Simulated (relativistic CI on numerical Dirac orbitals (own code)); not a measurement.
# Sensitivity of the levels of Th LXXIII to α and to the nuclear radius

Computed by Dirac-Coulomb-Breit CI, separate exchange-only KLI orbitals for each configuration, derivatives by finite differences, unscaled Slater integrals, QED left out (own radial code, finite nucleus).

CI space (outside the closed core [Ne]): 3s²3p⁶, 3s²3p⁵3d, 3s3p⁶3d, 3p⁶3d², 3p⁵3d³. Double excitations out of closed p, d and f shells are left out; levels of such configurations are missing from the list, as are those of other unlisted configurations, and high levels can miss mixing partners.

With x = (α/α₀)² − 1 an excitation energy changes as ω = ω₀ + qx; K = 2q/ω₀ is the relative enhancement. Terms are leading LS components, so labels can repeat. The field-shift factor is F = δν/δ⟨r²⟩ for the transition from the lowest level.

Lowest level 3s²3p⁶ ¹S0.

```tsv
Level	ω₀ (cm⁻¹)	q (cm⁻¹)	K	F (GHz/fm²)
3s²3p⁵3d ³P°0	2490304	230600	0.185	81.7
3s²3p⁵3d ³P°1	2619041	245100	0.187	84.1
3s²3p⁵3d ³F°3	2642061	214900	0.163	82.8
3s²3p⁵3d ³D°2	2690060	227100	0.169	83.7
3s²3p⁵3d ³F°4	4131298	1.828e+06	0.885	180
3s²3p⁵3d ¹D°2	4192267	1.842e+06	0.879	180
3s²3p⁵3d ³D°3	4306629	1.842e+06	0.855	183
3s²3p⁵3d ¹P°1	4614517	1.871e+06	0.811	170
3s²3p⁵3d ³F°2	9892125	1.022e+07	2.07	-3890
3s²3p⁵3d ³D°1	10282013	1.029e+07	2	-3900
3s²3p⁵3d ³P°2	11476040	1.186e+07	2.07	-3790
3s²3p⁵3d ³F°3	11527577	1.186e+07	2.06	-3800
3s3p⁶3d ³D1	12414834	1.102e+07	1.77	-37600
```

At this charge energies of transitions that change n are usually good to better than 1 %, and those within a shell (Δn = 0) to a few per cent.
